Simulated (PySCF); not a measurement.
A side-by-side comparison of computed properties.

First species: C3H10FPSi2.
SMILES with atom numbers: `[CH2:1]=[C:2]([CH3:3])[Si@H:4]([F:5])[SiH2:6][PH2:7]` (hydrogens: H8, H9 on C1; H10, H11, H12 on C3; H13 on Si4; H14, H15 on Si6; H16, H17 on P7)

Second species: C2H11NOSi3.
InChI=1S/C2H11NOSi3/c5-4-7-2-1-6-3-7/h3,7H,1-2,6H2,5H3/t7-/m1/s1

Levels: B3LYP/def2-SVPD for HOMO energy, LUMO energy, HOMO–LUMO gap and static isotropic polarisability; TDDFT B3LYP/def2-SVPD for lowest singlet excitation; TDA B3LYP/def2-SVPD for lowest triplet excitation (Tamm–Dancoff). Geometries: GFN2-xTB. Each structure is a single optimised conformer of the isolated species, non-relativistic unless stated; the electronic structure was computed with PySCF and density fitting.

The conformers computed, where there is a choice (atom-mapped SMILES and torsion angles):
- `[CH2:1]=[C:2]([CH3:3])[Si@H:4]([F:5])[SiH2:6][PH2:7]`: C1–C2–Si4–F5 -150°, C2–Si4–Si6–P7 -64°, H–P7–Si6–Si4 70°, H–P7–Si6–Si4 163°

The conformers of `[SiH3]O[Si@@H]1CC[SiH2]N1` aren't listed.

| property | column X | column Y |
| --- | --- | --- |
| HOMO energy | -7.33 eV | -7.06 eV |
| LUMO energy | -1.10 eV | -0.14 eV |
| HOMO–LUMO gap | 6.23 eV | 6.92 eV |
| lowest singlet excitation | 5.40 eV | 6.05 eV |
| lowest triplet excitation (Tamm–Dancoff) | 4.21 eV | 5.84 eV |
| static isotropic polarisability | 118.9 au | 106.2 au |

Task: Which column belongs to which species?

Result: Column X is the first species and column Y the second. The first has 17 atoms and 80 electrons, the second 18 and 80.

Task: How does each property change from the first species to the second?

Result: HOMO energy +0.27 eV; LUMO energy +0.96 eV; HOMO–LUMO gap +0.69 eV; lowest singlet excitation +0.65 eV; lowest triplet excitation (Tamm–Dancoff) +1.63 eV; static isotropic polarisability -12.7 au.

On the first: No computed singlet falls in the visible range (750 to 380 nm, 1.65 to 3.26 eV); S1 lies 2.14 eV above its blue end. In wavenumbers S1 is 43600 cm⁻¹ (1 eV = 8065.54 cm⁻¹).

On the second: S1 lies 0.87 eV below the HOMO–LUMO gap; its leading configuration is HOMO→LUMO, weight 0.89. In wavenumbers S1 is 48800 cm⁻¹ (1 eV = 8065.54 cm⁻¹).

Of two timed runs behind this (TDDFT B3LYP/def2-SVPD; inputs of 17 to 18 atoms), the shorter needed 44 s of wall time and the longer 1.9 min, on one thread of Intel Xeon Platinum 8488C or Intel Xeon at 2.5 GHz. The hosts were shared, so the times are rough.
